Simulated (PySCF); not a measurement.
Compound: cis-Zr(THF)2F4, C8H16F4O2Zr (singlet state).
Structure used (PBE0-D3(BJ)/def2-SVP), in Å, numbered top down from 1:
```xyz
31
C8H16F4O2Zr angstrom
Zr    -1.423    0.021   -1.141
O     -1.209   -0.041    1.180
C     -1.334   -1.259    1.937
C     -1.387   -0.805    3.381
C     -2.132    0.520    3.262
C     -1.544    1.102    1.991
H     -0.487   -1.907    1.683
H     -2.263   -1.768    1.631
H     -1.889   -1.536    4.030
H     -0.370   -0.643    3.774
H     -3.212    0.340    3.134
H     -1.997    1.183    4.128
H     -2.233    1.743    1.426
H     -0.618    1.670    2.178
F     -1.494    0.036   -3.064
O      0.883    0.049   -1.462
C      1.641    1.253   -1.678
C      3.037    0.768   -2.011
C      2.744   -0.520   -2.772
C      1.577   -1.097   -1.991
H      1.567    1.869   -0.773
H      1.187    1.810   -2.514
H      3.608    1.504   -2.594
H      3.601    0.553   -1.089
H      2.435   -0.291   -3.804
H      3.598   -1.211   -2.819
H      0.876   -1.681   -2.600
H      1.903   -1.720   -1.143
F     -3.307    0.016   -0.745
F     -0.971    1.873   -0.728
F     -0.946   -1.841   -0.813
```

Level of theory: TDDFT CAM-B3LYP/def2-SVPD, vertical, gas phase, core orbitals frozen in the response, def2 core potentials past Kr in PySCF. Spin–orbit coupling is left out.

Kohn–Sham orbitals with the atoms that hold most of them (Löwdin shares over 4%, at most four atoms; ? is withheld):

```tsv
orbital	ε (eV)	atoms
LUMO+2	1.21	Zr1 65%, F29 7%, F15 7%
LUMO+1	1.09	Zr1 23%, C19 6%, C5 6%, C4 6%
LUMO	?	?
HOMO	-9.78	?
HOMO-1	-9.90	O16 28%, O2 20%, C17 6%, C20 6%
HOMO-2	-11.31	C5 20%, C4 20%, H10 11%, H11 11%
HOMO-3	-11.33	C19 20%, C18 20%, H25 12%, H24 11%
```

(1) Which atoms hold the HOMO, and with what shares?

(2) Give the leading atoms of the LUMO.

(3) What is the LUMO energy, and the HOMO–LUMO gap?

Results:

(1) O2 (bonded to 2 C and Zr) 30%; O16 (bonded to 2 C and Zr) 22%; C3 (bonded to C, O and 2 H) 6%; C6 (bonded to C, O and 2 H) 6%. By element: oxygen 51%, carbon 13% or more.

(2) Zr1 (bonded to 4 F and 2 O) 26%; H14 (bonded to C) 5%; H28 (bonded to C) 5%; C18 (bonded to 2 C and 2 H) 5%. By element: zirconium 26%, hydrogen 10% or more, carbon 5% or more.

(3) ε(LUMO) = 0.69 eV; the gap is 10.47 eV (0.3847 hartree).

Q: How does S1 compare with the orbital gap of 10.47 eV?

A: S1 is at 7.59 eV (f = 0.011), 2.88 eV below the gap, made of HOMO→LUMO (60%), HOMO→LUMO+2 (30%). Without the coupling terms of the response equations the lowest excitation would equal the gap.

For S1 the Löwdin share of zirconium is at most 7% in HOMO and 26% in LUMO.

Next come S2 at 7.71 eV (f 0.032), HOMO-1→LUMO (62%), HOMO-1→LUMO+2 (25%); S3 at 7.86 eV (f 0.036), HOMO→LUMO+2 (62%), HOMO→LUMO (19%), HOMO-1→LUMO+1 (10%); S4 at 7.94 eV (f 0.0008), HOMO-1→LUMO+2 (65%), HOMO→LUMO+1 (14%), HOMO-1→LUMO (13%); S5 at 7.99 eV (f 0.0014), HOMO→LUMO+4 (66%), HOMO→LUMO+5 (19%), HOMO→LUMO+3 (9%).

Löwdin shares depend on the basis, the more so with diffuse functions.

Hardware: 2 threads of an AMD EPYC 9R45 (shared host). Cost: 3.0 min wall, 6.7 min CPU (with the writing of density and orbital grids), 4.6 GiB resident at most.
